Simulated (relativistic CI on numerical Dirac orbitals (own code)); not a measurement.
Method of calculation: Dirac-Coulomb-Breit CI, KLI orbitals optimised for each configuration, model QED (radiative potential, 1s self-energy scaled to tabulated hydrogen-like ionisation energies up to Z = 110 and extrapolated), unscaled Slater integrals (own radial code, finite nucleus).

Configuration list (outside the closed core [Kr] 4d10 4f14): 5s²5p⁶5d⁶, 5s²5p⁶5d⁵5f, 5s²5p⁵5d⁷, 5s²5p⁶5d⁵5g, 5s²5p⁶5d⁵6s, 5s²5p⁵5d⁶5f, 5s5p⁶5d⁷, 5s²5p⁶5d⁴5f6s, 5s²5p⁶5d⁵6p, 5s²5p⁵5d⁶5g, 5s5p⁶5d⁶5f, 5s²5p⁶5d⁴6s6p, 5s²5p⁶5d⁵7s, 5s²5p⁶5d⁵8s, 5s²5p⁶5d⁴6s², 5s²5p⁶5d³5f6s², 5s²5p⁶5d³5g6s², 5s²5p⁵5d⁴5f6s², 5p⁶5d⁸, 5p⁵5d⁹, 5p⁵5d⁸5f. Double excitations out of closed p, d and f shells are left out; levels of such configurations are missing from the list, as are those of other unlisted configurations, and high levels can miss mixing partners. These lack a partner that the ground configuration has and come out too high: 5s²5p⁵5d⁶5g.

At this charge energies of transitions that change n are usually good to better than 1 %, and those within a shell (Δn = 0) to a few per cent.

Outline of the computed level scheme of Lv XLIII. Lowest level of each configuration: 5s²5p⁶5d⁶ ³F4 at 0.000 eV; 5s²5p⁶5d⁵5f ³H°4 at 222.648 eV; 5s²5p⁵5d⁷ ⁵G°6 at 227.615 eV.

Some strong electric-dipole decays among the lowest 45 levels: 5s²5p⁵5d⁷ ³P°2 → 5s²5p⁶5d⁶ ³P2 (1.6e+10 s⁻¹); 5s²5p⁵5d⁷ ³G°5 → 5s²5p⁶5d⁶ ³F4 (1.1e+10 s⁻¹); 5s²5p⁵5d⁷ ³G°5 → 5s²5p⁶5d⁶ ⁵D4 (6.9e+09 s⁻¹); 5s²5p⁵5d⁷ ³D°3 → 5s²5p⁶5d⁶ ³P2 (6.7e+09 s⁻¹); 5s²5p⁵5d⁷ ³D°3 → 5s²5p⁶5d⁶ ⁵D3 (5.6e+09 s⁻¹).

LS names give the leading component of a level, which can be under half, so a name can repeat, a term be missing and a line seem to break the LS rules.

Cost: the run behind this took 26 s of wall time on one thread of Arm Neoverse N1. The host was shared, so the time is rough.
